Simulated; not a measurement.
**Molecular dynamics of Al$_{12}$As**

input.yaml

```yaml
accuracy: low
crystal:
  lattice:
    - [5.727565, 0.0, 0.0]
    - [2.863782, 4.960217, 0.0]
    - [0.0, 0.0, 17.676537]
  atoms:
    - { symbol: Al, position: [0.1666667, 0.1666667, 0.0565722] }
    - { symbol: Al, position: [0.6666667, 0.1666667, 0.0565722] }
    - { symbol: Al, position: [0.1666667, 0.6666667, 0.0565722] }
    - { symbol: Al, position: [0.6666667, 0.6666667, 0.0565722] }
    - { symbol: Al, position: [-0.165175, 0.33328953, 0.18730265] }
    - { symbol: Al, position: [0.33333639, 0.33329958, 0.18733512] }
    - { symbol: Al, position: [-0.16523983, 0.8318858, 0.18732152] }
    - { symbol: Al, position: [0.33452143, 0.83265467, 0.18395884] }
    - { symbol: Al, position: [0.02219592, -0.01099149, 0.31747441] }
    - { symbol: Al, position: [0.49114509, -0.01127731, 0.31744605] }
    - { symbol: Al, position: [0.0015971, 0.49925506, 0.31600823] }
    - { symbol: Al, position: [0.49133491, 0.52021492, 0.31740749] }
    - { symbol: As, position: [0.66780244, 0.16615595, 0.41369015] }
basis:
  ecutwfc: 420.0
kpoints:
  mp_grid: { grid: [3, 3, 1] }
hamiltonian:
  xc: pbesol
  pseudopotentials: { kind: paw, paw: { folder: soft_1 } }
scf:
  occupations: { method: fermi_dirac, width: 0.1 }
  lower_state_search: "off"
md:
  timestep: 3.0
  n_steps: 110
  ensemble: nvt_nose_hoover
  temperature: 700.0
  initial_velocities: maxwell_boltzmann
  seed: 560561
  nose_hoover: { tau: 100.0, chain_length: 3 }
  constraints: [{ sites: [0, 1, 2, 3] }]
```

Command:

```bash
$ dft run input.yaml --threads 1 --pin off --max-ram 3072MiB --backend cpu --events-out ev --progress --plain --runs-dir out
```

It starts from a relaxed structure.

Output, in part (one step line in 2):

```
md step     0: t =     0.00 fs  T =   700.0 K  F+E_penalty+E_count = -11105.33514369 eV  E_kin = 0.814338 eV  conserved = -11104.52080570 eV  (10 SCF iters)
md step     2: t =     6.00 fs  T =   642.4 K  F+E_penalty+E_count = -11105.26781015 eV  E_kin = 0.747329 eV  conserved = -11104.52052440 eV  (7 SCF iters)
md step     4: t =    12.00 fs  T =   493.9 K  F+E_penalty+E_count = -11105.09323186 eV  E_kin = 0.574554 eV  conserved = -11104.51919292 eV  (7 SCF iters)
md step     6: t =    18.00 fs  T =   327.1 K  F+E_penalty+E_count = -11104.89622134 eV  E_kin = 0.380536 eV  conserved = -11104.51752084 eV  (3 SCF iters)
md step     8: t =    24.00 fs  T =   227.5 K  F+E_penalty+E_count = -11104.77759471 eV  E_kin = 0.264667 eV  conserved = -11104.51683110 eV  (3 SCF iters)
md step    10: t =    30.00 fs  T =   231.0 K  F+E_penalty+E_count = -11104.77939373 eV  E_kin = 0.268741 eV  conserved = -11104.51757061 eV  (7 SCF iters)
md step    12: t =    36.00 fs  T =   303.2 K  F+E_penalty+E_count = -11104.85951044 eV  E_kin = 0.352762 eV  conserved = -11104.51881765 eV  (3 SCF iters)
md step    14: t =    42.00 fs  T =   379.9 K  F+E_penalty+E_count = -11104.94099348 eV  E_kin = 0.441909 eV  conserved = -11104.51958747 eV  (3 SCF iters)
md step    16: t =    48.00 fs  T =   414.9 K  F+E_penalty+E_count = -11104.97023008 eV  E_kin = 0.482705 eV  conserved = -11104.51962302 eV  (3 SCF iters)
md step    18: t =    54.00 fs  T =   398.2 K  F+E_penalty+E_count = -11104.93678403 eV  E_kin = 0.463231 eV  conserved = -11104.51915694 eV  (3 SCF iters)
md step    20: t =    60.00 fs  T =   347.3 K  F+E_penalty+E_count = -11104.86295538 eV  E_kin = 0.403989 eV  conserved = -11104.51850357 eV  (7 SCF iters)
md step    22: t =    66.00 fs  T =   293.1 K  F+E_penalty+E_count = -11104.78589865 eV  E_kin = 0.341022 eV  conserved = -11104.51785533 eV  (3 SCF iters)
md step    24: t =    72.00 fs  T =   269.1 K  F+E_penalty+E_count = -11104.74426954 eV  E_kin = 0.313054 eV  conserved = -11104.51740184 eV  (3 SCF iters)
md step    26: t =    78.00 fs  T =   299.3 K  F+E_penalty+E_count = -11104.76465477 eV  E_kin = 0.348234 eV  conserved = -11104.51742061 eV  (3 SCF iters)
md step    28: t =    84.00 fs  T =   384.2 K  F+E_penalty+E_count = -11104.84454966 eV  E_kin = 0.446943 eV  conserved = -11104.51799698 eV  (3 SCF iters)
md step    30: t =    90.00 fs  T =   494.0 K  F+E_penalty+E_count = -11104.94681919 eV  E_kin = 0.574633 eV  conserved = -11104.51879927 eV  (7 SCF iters)
md step    32: t =    96.00 fs  T =   582.3 K  F+E_penalty+E_count = -11105.01764268 eV  E_kin = 0.677418 eV  conserved = -11104.51933978 eV  (3 SCF iters)
md step    34: t =   102.00 fs  T =   610.8 K  F+E_penalty+E_count = -11105.01564856 eV  E_kin = 0.710600 eV  conserved = -11104.51933189 eV  (3 SCF iters)
md step    36: t =   108.00 fs  T =   567.7 K  F+E_penalty+E_count = -11104.93184056 eV  E_kin = 0.660462 eV  conserved = -11104.51877894 eV  (3 SCF iters)
md step    38: t =   114.00 fs  T =   472.5 K  F+E_penalty+E_count = -11104.79252852 eV  E_kin = 0.549675 eV  conserved = -11104.51789001 eV  (3 SCF iters)
md step    40: t =   120.00 fs  T =   367.2 K  F+E_penalty+E_count = -11104.64799775 eV  E_kin = 0.427225 eV  conserved = -11104.51699257 eV  (8 SCF iters)
md step    42: t =   126.00 fs  T =   299.0 K  F+E_penalty+E_count = -11104.55191091 eV  E_kin = 0.347796 eV  conserved = -11104.51645116 eV  (3 SCF iters)
md step    44: t =   132.00 fs  T =   298.6 K  F+E_penalty+E_count = -11104.53759745 eV  E_kin = 0.347411 eV  conserved = -11104.51652247 eV  (3 SCF iters)
md step    46: t =   138.00 fs  T =   366.0 K  F+E_penalty+E_count = -11104.60149222 eV  E_kin = 0.425803 eV  conserved = -11104.51713753 eV  (3 SCF iters)
md step    48: t =   144.00 fs  T =   471.1 K  F+E_penalty+E_count = -11104.70626287 eV  E_kin = 0.547994 eV  conserved = -11104.51787728 eV  (3 SCF iters)
md step    50: t =   150.00 fs  T =   572.9 K  F+E_penalty+E_count = -11104.80427216 eV  E_kin = 0.666525 eV  conserved = -11104.51834294 eV  (7 SCF iters)
md step    52: t =   156.00 fs  T =   641.3 K  F+E_penalty+E_count = -11104.86189654 eV  E_kin = 0.746045 eV  conserved = -11104.51845052 eV  (3 SCF iters)
md step    54: t =   162.00 fs  T =   664.0 K  F+E_penalty+E_count = -11104.86722823 eV  E_kin = 0.772493 eV  conserved = -11104.51830807 eV  (3 SCF iters)
md step    56: t =   168.00 fs  T =   644.8 K  F+E_penalty+E_count = -11104.82593703 eV  E_kin = 0.750162 eV  conserved = -11104.51799684 eV  (3 SCF iters)
md step    58: t =   174.00 fs  T =   599.4 K  F+E_penalty+E_count = -11104.75664064 eV  E_kin = 0.697330 eV  conserved = -11104.51754130 eV  (3 SCF iters)
md step    60: t =   180.00 fs  T =   552.6 K  F+E_penalty+E_count = -11104.68780013 eV  E_kin = 0.642858 eV  conserved = -11104.51700079 eV  (7 SCF iters)
md step    62: t =   186.00 fs  T =   532.9 K  F+E_penalty+E_count = -11104.65192186 eV  E_kin = 0.619946 eV  conserved = -11104.51663554 eV  (3 SCF iters)
md step    64: t =   192.00 fs  T =   557.7 K  F+E_penalty+E_count = -11104.66841892 eV  E_kin = 0.648737 eV  conserved = -11104.51689168 eV  (3 SCF iters)
md step    66: t =   198.00 fs  T =   612.6 K  F+E_penalty+E_count = -11104.71975735 eV  E_kin = 0.712628 eV  conserved = -11104.51773441 eV  (3 SCF iters)
md step    68: t =   204.00 fs  T =   655.0 K  F+E_penalty+E_count = -11104.75552477 eV  E_kin = 0.761982 eV  conserved = -11104.51836685 eV  (3 SCF iters)
md step    70: t =   210.00 fs  T =   651.2 K  F+E_penalty+E_count = -11104.73672300 eV  E_kin = 0.757527 eV  conserved = -11104.51818168 eV  (7 SCF iters)
md step    72: t =   216.00 fs  T =   605.6 K  F+E_penalty+E_count = -11104.66975928 eV  E_kin = 0.704488 eV  conserved = -11104.51752211 eV  (4 SCF iters)
md step    74: t =   222.00 fs  T =   547.3 K  F+E_penalty+E_count = -11104.58931608 eV  E_kin = 0.636700 eV  conserved = -11104.51708141 eV  (3 SCF iters)
md step    76: t =   228.00 fs  T =   497.9 K  F+E_penalty+E_count = -11104.52024651 eV  E_kin = 0.579240 eV  conserved = -11104.51701367 eV  (3 SCF iters)
md step    78: t =   234.00 fs  T =   461.1 K  F+E_penalty+E_count = -11104.46603830 eV  E_kin = 0.536363 eV  conserved = -11104.51703612 eV  (3 SCF iters)
md step    80: t =   240.00 fs  T =   433.8 K  F+E_penalty+E_count = -11104.42269630 eV  E_kin = 0.504634 eV  conserved = -11104.51695050 eV  (7 SCF iters)
md step    82: t =   246.00 fs  T =   416.6 K  F+E_penalty+E_count = -11104.39056295 eV  E_kin = 0.484651 eV  conserved = -11104.51678332 eV  (3 SCF iters)
md step    84: t =   252.00 fs  T =   413.7 K  F+E_penalty+E_count = -11104.37425575 eV  E_kin = 0.481273 eV  conserved = -11104.51663931 eV  (3 SCF iters)
md step    86: t =   258.00 fs  T =   428.7 K  F+E_penalty+E_count = -11104.37752022 eV  E_kin = 0.498673 eV  conserved = -11104.51658262 eV  (3 SCF iters)
md step    88: t =   264.00 fs  T =   461.2 K  F+E_penalty+E_count = -11104.39945676 eV  E_kin = 0.536513 eV  conserved = -11104.51663232 eV  (3 SCF iters)
md step    90: t =   270.00 fs  T =   505.8 K  F+E_penalty+E_count = -11104.43317007 eV  E_kin = 0.588382 eV  conserved = -11104.51677834 eV  (7 SCF iters)
md step    92: t =   276.00 fs  T =   552.2 K  F+E_penalty+E_count = -11104.46656713 eV  E_kin = 0.642363 eV  conserved = -11104.51695806 eV  (4 SCF iters)
md step    94: t =   282.00 fs  T =   589.0 K  F+E_penalty+E_count = -11104.48661616 eV  E_kin = 0.685183 eV  conserved = -11104.51701012 eV  (4 SCF iters)
md step    96: t =   288.00 fs  T =   612.0 K  F+E_penalty+E_count = -11104.48895973 eV  E_kin = 0.711927 eV  conserved = -11104.51673307 eV  (3 SCF iters)
md step    98: t =   294.00 fs  T =   633.2 K  F+E_penalty+E_count = -11104.48826518 eV  E_kin = 0.736611 eV  conserved = -11104.51620159 eV  (4 SCF iters)
md step   100: t =   300.00 fs  T =   676.1 K  F+E_penalty+E_count = -11104.51224693 eV  E_kin = 0.786563 eV  conserved = -11104.51596424 eV  (8 SCF iters)
md step   102: t =   306.00 fs  T =   749.4 K  F+E_penalty+E_count = -11104.57075077 eV  E_kin = 0.871786 eV  conserved = -11104.51651947 eV  (3 SCF iters)
md step   104: t =   312.00 fs  T =   823.1 K  F+E_penalty+E_count = -11104.62887701 eV  E_kin = 0.957564 eV  conserved = -11104.51757050 eV  (4 SCF iters)
md step   106: t =   318.00 fs  T =   843.0 K  F+E_penalty+E_count = -11104.62428586 eV  E_kin = 0.980737 eV  conserved = -11104.51812336 eV  (4 SCF iters)
md step   108: t =   324.00 fs  T =   779.7 K  F+E_penalty+E_count = -11104.52450672 eV  E_kin = 0.907049 eV  conserved = -11104.51739275 eV  (3 SCF iters)
md step   110: t =   330.00 fs  T =   668.1 K  F+E_penalty+E_count = -11104.37199286 eV  E_kin = 0.777266 eV  conserved = -11104.51578894 eV  (7 SCF iters)
```

The run went to its last step. The conserved energy stayed within 0.39 meV per atom of its start (net change 0.39 meV per atom), so the integration is sound. The mean temperature of the second half is 16 % below the set value. A run of 0.33 ps of so small a system gives no equilibrium averages. Limits of this set-up: coarse k mesh, thin slab, slab without dipole correction, odd electron count without spin, PAW files made for another functional, low accuracy level.

Mean squared displacements from the first frame to the last: Al 0.11 Å², As 0.05 Å².

Last frame:

```xyz
13
Lattice="5.7276 0.0000 0.0000 2.8638 4.9602 0.0000 0.0000 0.0000 17.6765" Properties=species:S:1:pos:R:3
Al 1.432 0.827 1.000
Al 4.296 0.827 1.000
Al 2.864 3.307 1.000
Al 5.728 3.307 1.000
Al 0.063 1.659 3.443
Al 2.872 1.307 3.361
Al 1.433 3.998 3.443
Al 4.136 3.744 3.477
Al -0.231 -0.392 5.999
Al 2.691 -0.380 5.924
Al 1.089 2.146 5.838
Al 4.169 2.496 5.775
As 4.223 0.715 7.498
```

Time of the run: 18 min on 1 thread of Arm Neoverse N1 (shared host), peak memory 0.69 GiB.
